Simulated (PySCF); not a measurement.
Cartesian coordinates (Å):
```xyz
6

C      0.7587     0.4934    -0.1823
Si    -0.6374    -0.4143     0.1538
H      1.6000     0.5311     0.4999
H     -0.7939    -1.2103     1.3890
H     -1.7912    -0.4718    -0.7677
H      0.8637     1.0719    -1.0927
```
Charge 0, multiplicity 1.

### Question
Estimate the LUMO, HOMO and HOMO–LUMO gap that PBE0-D3(BJ)/def2-TZVP (PySCF) returns for this input.

### Answer

```json
{
  "LUMO": "-1.23 eV",
  "HOMO": "-6.62 eV",
  "HOMO–LUMO gap": "5.39 eV"
}
```
